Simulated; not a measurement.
Pt, 78 electrons, occupied as [Xe] 4f14 5d8.75 6s1 7s0.25 (fractional occupations, a model configuration). Method: scalar-relativistic Kohn-Sham, RPBE, spin-polarised, spherical densities, finite nucleus; open shells are filled with parallel spins first (spin-orbit coupling, left out, can overturn this in heavy ions); Fermi nuclear charge, rms radius 5.427 fm; computed with a radial shooting solver on a logarithmic mesh with Libxc functionals.

Local quantities along the radius. ELF = 1/(1 + alpha^2) is the electron localisation function; alpha = (tau - tau_W)/tau_unif compares the Pauli kinetic energy density with that of the uniform gas (summed over spins). tau is taken from the large components.

```
   r/bohr * ELF (the largest magnitude, 1, reaches the edge; | marks zero)
 0.001078 |                                                      *
 0.001276 |                                                      *
 0.001521 |                                                      *
 0.001814 |                                                      *
 0.002146 |                                                      *
 0.002559 |                                                      *
 0.003051 |                                                      *
 0.003609 |                                                      *
 0.004304 |                                                      *
 0.005091 |                                                      *
 0.006071 |                                                      *
 0.007239 |                                                     *
 0.008564 |                                                     *
  0.01021 |                                                   *
  0.01218 |                                                *
   0.0144 |                                         *
  0.01718 |                               *
  0.02032 |                      *
  0.02423 |                 *
  0.02889 |                   *
  0.03418 |                           *
  0.04075 |                                   *
  0.04821 |                                       *
  0.05749 |                                       *
  0.06855 |                                *
  0.08109 |                      *
  0.09669 |                  *
   0.1153 |                         *
   0.1364 |                                  *
   0.1626 |                                       *
   0.1924 |                                 *
   0.2294 |                   *
   0.2736 |               *
   0.3236 |                          *
   0.3859 |                                     *
   0.4601 |                                      *
   0.5443 |                               *
   0.6491 |                    *
   0.7678 |                 *
   0.9156 |                          *
    1.092 |                                 *
    1.291 |                                 *
     1.54 |                           *
    1.822 |                     *
    2.172 |                 *
     2.59 |               *
    3.064 |             *
    3.654 |         *
    4.357 |   *
    5.154 |*
    6.146 *
     7.27 |*
    8.669 |                            *
    10.34 |                                                     *
    12.23 |                                                      *
    14.58 |                                                      *
    17.39 |                                                      *
    20.57 |                                                      *
    24.53 |                                                      *
```

On this mesh the ELF has minima near r = 0.024, 0.097, 0.27, 0.77, 6.1 bohr, which separate the shells, and maxima near 0.048 (0.73), 0.16 (0.72), 0.46 (0.70), 1.1 (0.62).

Run time: the calculation behind this took 0.52 s on one thread (processor not recorded).
